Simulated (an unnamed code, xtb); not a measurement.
## Isomers of CH8AlNO3 in order of energy

5 gas-phase structures of CH8AlNO3, from a drawn sample of its isomers (lower ones may exist). Each was relaxed with GFN2-xTB; where two conformers were screened, the lower at r2SCAN-D4/def2-SVP is listed:

A. `C[O][Al-]([NH3+])([OH])[OH]`, a singlet
B. `C[NH2+][Al-]([OH])([OH])[OH]`, a singlet
C. a singlet given by its coordinates
D. `OC[NH2+][AlH-]([OH])[OH]`, a singlet
E. `[NH3+][Al@H-]([OH])[O]CO`, a singlet

C (Å):

```tsv
atom	x (Å)	y (Å)	z (Å)
C	-2.6966	-1.2319	1.0527
Al	-1.4685	1.4127	1.2482
N	-3.4786	-0.7703	-0.1124
O	-1.9504	-0.1992	1.5254
O	0.0796	1.9343	1.4639
O	-1.8372	1.2690	-0.6405
H	-3.8783	-1.5547	-0.6165
H	-4.2384	-0.1859	0.2261
H	-2.4456	0.4735	-0.6414
H	-2.0540	-2.0553	0.7025
H	-3.3585	-1.6233	1.8490
H	-2.5318	2.4018	1.6850
H	0.9838	2.1611	1.6135
H	-1.7634	1.6843	-1.5013
```

Close contacts (Å): C1–N3 1.48, C1–O4 1.36, Al2–O4 1.71, Al2–O5 1.65, Al2–O6 1.93, C1–H10 1.10, C1–H11 1.11, Al2–H12 1.52, N3–H7 1.01, N3–H8 1.02, O5–H13 0.94, O6–H9 1.00, O6–H14 0.96.

Make a reasoned guess at their ranking by r2SCAN-D4/def2-SVP single-point energy.

Calculated order at r2SCAN-D4/def2-SVP: B (0.0), A (6.0), C (43.5), E (44.3), D (48.8) kcal/mol. Less than 1 kcal/mol parts C and E, so the order within that pair means little.

Energies above the lowest of each column, in kcal/mol; the last columns are at PBE0-D4/def2-SVP geometries and were run for some of them only (a dash: not run or not comparable):

| structure | GFN2-xTB | HF/STO-3G | r2SCAN-D4/def2-SVP | PBE0-D4/def2-SVP | CCSD(T)/def2-SVP + ΔMP2/def2-TZVPP |
| --- | --- | --- | --- | --- | --- |
| B | 0.0 | 1.0 | 0.0 | 0.0 | 0.0 |
| A | 8.0 | 0.0 | 6.0 | 5.3 | 7.2 |
| C | 25.8 | 22.1 | 43.5 | – | – |
| E | 26.3 | 25.4 | 44.3 | – | – |
| D | 25.5 | 44.7 | 48.8 | – | – |

CCSD(T)/def2-SVP + ΔMP2/def2-TZVPP puts B lowest of those it was run on; HF/STO-3G picks A. Flexible structures stand in one conformer each, not always the lowest. Frequencies (GFN2-xTB) were run for A, B alone. ΔMP2 is the change of the MP2 energy from the smaller to the larger basis.

Over these structures GFN2-xTB departs from r2SCAN-D4/def2-SVP by 9.9 kcal/mol on average once a common shift is removed. The r2SCAN-D4/def2-SVP energy: about 2.7 s on a shared host (unnamed code).

Hardware for the timed runs behind this: 2 threads of Arm Neoverse V1. The machines were shared with other jobs. The unnamed code was a development build.
